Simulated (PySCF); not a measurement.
Cost of one run: shielding job, `COB(OC)c1cc[se]n1`.

Method: GIAO PBE0/pcSseg-1 NMR shielding, non-relativistic, gas phase (PySCF 2.14.0, density-fitted response routines). Geometry: GFN2-xTB. Work: shieldings, ring-centre shieldings, charges and field gradients, density fitting. A driver script takes a list of jobs; this job's settings line and coordinates (Å) are shown.

Input:
```
{"job": {"kind": "nmr", "xc": "PBE0", "basis": "pcSseg-1"}, "charge": 0, "multiplicity": 1}
C     -2.241110    -1.472107    -1.245945
O     -0.876921    -1.133035    -1.129033
B     -0.462667    -0.075386    -0.385272
O     -1.394917     0.665230     0.246637
C     -1.166294     1.799621     1.049966
C      1.111717     0.136461    -0.379154
C      1.982539    -0.763026    -1.058385
C      3.293813    -0.422145    -0.942145
Se     3.455249     1.109044     0.070806
N      1.682173     1.139305     0.244350
H     -2.570984    -2.012409    -0.355096
H     -2.344691    -2.113899    -2.121709
H     -2.857624    -0.578817    -1.360739
H     -1.772060     2.620297     0.659129
H     -0.113189     2.080846     1.051222
H     -1.489056     1.571536     2.068674
H      1.610320    -1.614892    -1.597678
H      4.144943    -0.930307    -1.356804
```

Hardware: one thread of an Arm Neoverse N1 (shared host).

Q: How large is the basis?

A: 234 functions for 100 electrons, with 1272 fitting functions; the fitted three-index integrals, 1272 × 234 × 235/2 numbers of 8 bytes, come to 270 MiB.

Question: Which is nearest to the wall time?
A. 1.7 min
B. 1.7 h
C. 14 min

Answer: A. The run took 1.7 min. The SCF took 13 cycles.

The SCF part of the output:
```
coarse grid: 73672 points
cycle   1  E = -2825.8017161000  dE =  6.877e-01  |g| = 1.066e+00  |ddm| = 4.097e+00
cycle   2  E = -2825.6153004621  dE =  1.864e-01  |g| = 1.351e+00  |ddm| = 1.697e+00
cycle   3  E = -2825.9307029094  dE = -3.154e-01  |g| = 2.255e-01  |ddm| = 1.274e+00
cycle   4  E = -2825.9396549688  dE = -8.952e-03  |g| = 1.191e-01  |ddm| = 3.001e-01
cycle   5  E = -2825.9432477603  dE = -3.593e-03  |g| = 2.833e-02  |ddm| = 1.243e-01
cycle   6  E = -2825.9433727031  dE = -1.249e-04  |g| = 1.223e-02  |ddm| = 2.821e-02
cycle   7  E = -2825.9434045060  dE = -3.180e-05  |g| = 3.804e-03  |ddm| = 1.236e-02
cycle   8  E = -2825.9434072946  dE = -2.789e-06  |g| = 6.389e-04  |ddm| = 3.394e-03
final grid: 156712 points
cycle   9  E = -2825.9434948475  dE =  7.130e-08  |g| = 9.551e-04  |ddm| = 1.954e-03
cycle  10  E = -2825.9434942875  dE =  5.600e-07  |g| = 1.808e-03  |ddm| = 2.516e-03
cycle  11  E = -2825.9434950401  dE = -7.525e-07  |g| = 2.830e-04  |ddm| = 1.706e-03
cycle  12  E = -2825.9434950565  dE = -1.648e-08  |g| = 4.022e-05  |ddm| = 2.173e-04
cycle  13  E = -2825.9434950569  dE = -3.511e-10  |g| = 1.144e-05  |ddm| = 4.579e-05
converged SCF energy = -2825.9434950569
```

On the final grid dE counts from the start density on that grid.

The host was shared with other jobs, so the times are rough.
